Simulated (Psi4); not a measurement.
BCl3 (SMILES ClB(Cl)Cl), singlet, at a GFN2-xTB geometry. Base run: B3LYP/def2-TZVPD run with Psi4.

The Psi4 input:
```
memory 2 GB

molecule mol {
0 1
B    -0.000129    0.000175   -0.010652
Cl    0.026664    1.722908    0.028970
Cl    1.478870   -0.884263   -0.031397
Cl   -1.505497   -0.838697    0.005559
}

set {
  basis def2-tzvpd
  reference rks
}

energy('b3lyp')
print_variables()
```

Each row names what was changed in the base input (with any setting that the change needs).

| change | ΔE vs base (mEh) | basis functions | orbitals kept | dipole (D) | SCF cycles |
|---|---|---|---|---|---|
| base | 0.000 | 175 | 175 | 0.01 | 7 |
| s_orthogonalization = partialcholesky | 0.000 | 175 | 175 | 0.01 | 7 |
| s_tolerance = 1e-6 (with s_orthogonalization canonical) | 0.000 | 175 | 175 | 0.01 | 7 |
| puream = off | … | … | … | 0.01 | 7 |
| s_orthogonalization = symmetric | 0.000 | 175 | 175 | 0.01 | 7 |
| s_tolerance = 1e-5 (with s_orthogonalization canonical) | 0.000 | 175 | 175 | 0.01 | 7 |
| s_tolerance = 1e-4 (with s_orthogonalization canonical) | 0.000 | 175 | 175 | 0.01 | 7 |
| s_tolerance = 1e-3 (with s_orthogonalization canonical) | 0.278 | 175 | 171 | 0.01 | 7 |
| s_tolerance = 1e-2 (with s_orthogonalization canonical) | … | 175 | … | 0.01 | 7 |

Complete the blanks.


- puream = off, ΔE vs base (mEh): -4.304
- puream = off, basis functions: 199
- puream = off, orbitals kept: 199
- s_tolerance = 1e-2 (with s_orthogonalization canonical), ΔE vs base (mEh): 5.745
- s_tolerance = 1e-2 (with s_orthogonalization canonical), orbitals kept: 163
